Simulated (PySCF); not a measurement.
Zero-point energy (kcal/mol) of eight molecules of H, C, N, O, S and their like: PBE-D3(BJ) beside B3LYP-D3(BJ), computed with PySCF for isolated molecules in the bases named; differences from unrounded values. The eight are the first of their class met in an unordered collection, after screening for sound electronic states; none was chosen by its value. Each level has its own optimised geometry.

```json
[
 {"molecule": "phosphorus nitride (NP), SMILES N#P", "basis": "def2-TZVPD", "B3LYP-D3(BJ)": "2.01"},
 {"molecule": "C4H4OSe, SMILES C=C1[Se]CC1=O", "basis": "def2-SVP", "B3LYP-D3(BJ)": "42.80"},
 {"molecule": "N-ethenylpropan-2-imine (C₅H₉N), SMILES C(C)(=NC=C)C", "basis": "def2-SVP", "B3LYP-D3(BJ)": "80.67"},
 {"molecule": "3-ethenoxyprop-1-ene (C₅H₈O), SMILES C(C=C)OC=C", "basis": "def2-SVP", "B3LYP-D3(BJ)": "73.54"},
 {"molecule": "C4H6O3, SMILES CC1(OCO1)C=O", "basis": "def2-SVP", "B3LYP-D3(BJ)": "62.35"},
 {"molecule": "C4H10N2, SMILES C/N=C\\CCN", "basis": "def2-SVP", "B3LYP-D3(BJ)": "89.43"},
 {"molecule": "C₆H₆O, SMILES C#CCC1=CCO1", "basis": "def2-SVP", "B3LYP-D3(BJ)": "62.87"},
 {"molecule": "C₅H₆O₂, SMILES C(C)=C1OC=CO1", "basis": "def2-SVP", "B3LYP-D3(BJ)": "63.46"}
]
```

### Question
Estimate the PBE-D3(BJ) values and say how PBE-D3(BJ) differs from B3LYP-D3(BJ) over the set. (An estimate is asked for; the answer gives what the named calculation found.)

### Answer

```
molecule                                              PBE-D3(BJ)  difference
----------------------------------------------------  ----------  ----------
phosphorus nitride (NP), SMILES N#P                         1.92       -0.09
C4H4OSe, SMILES C=C1[Se]CC1=O                              41.56       -1.24
N-ethenylpropan-2-imine (C₅H₉N), SMILES C(C)(=NC=C)C       78.48       -2.19
3-ethenoxyprop-1-ene (C₅H₈O), SMILES C(C=C)OC=C            71.46       -2.08
C4H6O3, SMILES CC1(OCO1)C=O                                60.32       -2.03
C4H10N2, SMILES C/N=C\CCN                                  86.97       -2.47
C₆H₆O, SMILES C#CCC1=CCO1                                  61.03       -1.85
C₅H₆O₂, SMILES C(C)=C1OC=CO1                               61.70       -1.76
```
PBE-D3(BJ) lies below B3LYP-D3(BJ) in 8 and above it in 0 of the eight; the mean signed difference is -1.71 and the largest -2.47 kcal/mol.
